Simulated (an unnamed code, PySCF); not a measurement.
H2B, charge +1, singlet, at a GFN2-xTB geometry (a state made from the parent by changing its charge). Base run: CASSCF(4,4)/def2-SVP in PySCF.

Input for PySCF:
```python
from pyscf import gto, scf, mcscf
import numpy

mol = gto.M(
    atom='''
B     0.00000000    0.00000000    0.00000000
H    -0.00000000   -0.00000000   -1.17539427
H     0.00000000    0.00000000    1.17539427
''',
    basis='def2-svp',
    charge=1,
    verbose=3,
)

mf = scf.RHF(mol)
mf.kernel()
mc = mcscf.CASSCF(mf, 4, 4)
mc.fix_spin_(ss=0.0)
mc.kernel()
occ = numpy.linalg.eigvalsh(mc.fcisolver.make_rdm1(mc.ci, mc.ncas, mc.nelecas))[::-1]
ss = mc.fcisolver.spin_square(mc.ci, mc.ncas, mc.nelecas)[0]
print('natural occupations', occ.round(4), ' <S^2>', round(ss, 4))
```

Programs used: unnamed code, PySCF; a row that names a program was run with it.

Variants of this job, named by their change:

```json
[
 {"change": "base", "ΔE vs base (kcal/mol)": "0.000", "natural occupations": "2.00 1.98 0.01 0.01", "<S^2> of the state": "0.00"},
 {"change": "orbitals = fixed (CASCI)", "ΔE vs base (kcal/mol)": "3.15", "natural occupations": "2.00 1.99 0.01 0.01", "<S^2> of the state": "0.00"},
 {"change": "active space = 4 electrons, 3 orbitals", "ΔE vs base (kcal/mol)": "3.79", "natural occupations": "2.00 1.99 0.01", "<S^2> of the state": "0.00"},
 {"change": "active space = 6 electrons, 4 orbitals", "ΔE vs base (kcal/mol)": "3.77", "natural occupations": "2.00 2.00 1.99 0.01", "<S^2> of the state": "0.00"},
 {"change": "active space = 4 electrons, 5 orbitals", "ΔE vs base (kcal/mol)": "(withheld)", "natural occupations": "(withheld)", "<S^2> of the state": "0.00"},
 {"change": "active space = 2 electrons, 4 orbitals", "ΔE vs base (kcal/mol)": "(withheld)", "natural occupations": "(withheld)", "<S^2> of the state": "0.00"},
 {"change": "code = unnamed; correction = SC-NEVPT2, all electrons", "ΔE vs base (kcal/mol)": "-28.05", "natural occupations": "-", "<S^2> of the state": "-"},
 {"change": "active space = 4 electrons, 6 orbitals", "ΔE vs base (kcal/mol)": "(withheld)", "natural occupations": "(withheld)", "<S^2> of the state": "0.00"},
 {"change": "conv_tol = 1e-5", "ΔE vs base (kcal/mol)": "0.000", "natural occupations": "2.00 1.98 0.01 0.01", "<S^2> of the state": "0.00"},
 {"change": "correction = SC-NEVPT2", "ΔE vs base (kcal/mol)": "-28.43", "natural occupations": "2.00 1.98 0.01 0.01", "<S^2> of the state": "0.00"},
 {"change": "fix_spin_ = off", "ΔE vs base (kcal/mol)": "0.000", "natural occupations": "2.00 1.98 0.01 0.01", "<S^2> of the state": "0.00"}
]
```

**Question.** Fill in the missing entries.

**Answer.** 
- active space = 4 electrons, 5 orbitals, ΔE vs base (kcal/mol): -5.62
- active space = 4 electrons, 5 orbitals, natural occupations: 1.99 1.97 0.01 0.01 0.01
- active space = 2 electrons, 4 orbitals, ΔE vs base (kcal/mol): 2.09
- active space = 2 electrons, 4 orbitals, natural occupations: 1.99 0.01 0.00 0.00
- active space = 4 electrons, 6 orbitals, ΔE vs base (kcal/mol): -19.14
- active space = 4 electrons, 6 orbitals, natural occupations: 1.98 1.97 0.02 0.01 0.01 0.01

Active orbitals are taken around the Fermi level unless the row says otherwise; CASSCF can end in different local minima, and two programs can end on different orbitals. State-averaged rows give the lowest state.
